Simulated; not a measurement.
Reactions of CH$_{6}$ClGeN (`C[NH][GeH2][Cl]`).

Calculated with an electronic-structure code (gas phase, PBE0-D4/def2-TZVP geometries, no zero-point term in ΔE). CCSD(T)/CBS is the MP2 limit (def2-TZVPP, def2-QZVPP) plus CCSD(T) − MP2 in def2-TZVPP, frozen cores. This one scheme is used for every species. DFT in def2-TZVPP. def2 core potentials past Kr. For Ge, I, Se outer-core shells are correlated without core-valence functions, which leaves a few kJ/mol of doubt a bond. Scalar relativity is left out up to krypton. Each species was taken in one conformer, which may not be the lowest.

```json
{"reaction": "`C[NH][GeH2][Cl]` + `CN[SiH2]Cl` → `C[N]([SiH2]Cl)[GeH2][Cl]` + CH₃NH₂", "CCSD(T)/CBS(def2) (eV)": "-0.03"}
{"reaction": "`C[NH][GeH2][Cl]` + `C=O` → `O=[CH][GeH2][Cl]` + CH₃NH₂", "CCSD(T)/CBS(def2) (eV)": "0.45"}
{"reaction": "`C[NH][GeH2][Cl]` + `CC(C)CS` → `S[CH2][GeH2][Cl]` + `CNC(C)C`", "CCSD(T)/CBS(def2) (eV)": "0.52"}
{"reaction": "`C[NH][GeH2][Cl]` + H₂Se → `C[SeH]` + `[NH2][GeH2][Cl]`", "CCSD(T)/CBS(def2) (eV)": "?"}
{"reaction": "`C[NH][GeH2][Cl]` + HI → `[Cl][GeH2][I]` + CH₃NH₂", "CCSD(T)/CBS(def2) (eV)": "-0.63"}
{"reaction": "`C[NH][GeH2][Cl]` + NH₃ → `[NH2][GeH2][Cl]` + CH₃NH₂", "CCSD(T)/CBS(def2) (eV)": "?"}
{"reaction": "`C[NH][GeH2][Cl]` + `C=C(F)[SiH3]` → `C[NH][GeH2][SiH3]` + `C=C(F)Cl`", "CCSD(T)/CBS(def2) (eV)": "1.40"}
{"reaction": "`C[NH][GeH2][Cl]` + `C[SiH](O)S` → `C[NH][GeH3]` + `C[Si](O)(S)Cl`", "CCSD(T)/CBS(def2) (eV)": "?"}
{"reaction": "`C[NH][GeH2][Cl]` + `OC[SeH]` → `COC[SeH]` + `[NH2][GeH2][Cl]`", "CCSD(T)/CBS(def2) (eV)": "0.00"}
```

Fill in the missing values. (An estimate is asked.)

Computed: `C[NH][GeH2][Cl]` + H₂Se → `C[SeH]` + `[NH2][GeH2][Cl]`: -0.33 eV; `C[NH][GeH2][Cl]` + NH₃ → `[NH2][GeH2][Cl]` + CH₃NH₂: +0.06 eV; `C[NH][GeH2][Cl]` + `C[SiH](O)S` → `C[NH][GeH3]` + `C[Si](O)(S)Cl`: -0.19 eV.

Largest T1 diagnostic: 0.015, for `C=O`.

Wall-clock times of runs on species here (2 to 16 atoms): PBE0-D4/def2-TZVPP single point (23 runs), 0.35 to 17 s each on 2 to 4 threads, plus one NVIDIA H100 GPU for 2 of the runs; PBE0-D4/def2-TZVP vibrational analysis (18 runs), 3.6 s to 3.5 min each on 2 to 4 threads. They ran on various AMD EPYC, Arm Neoverse and Intel Xeon processors (where recorded). Some hosts and some GPUs were shared, so the times are rough. The program was a development build.
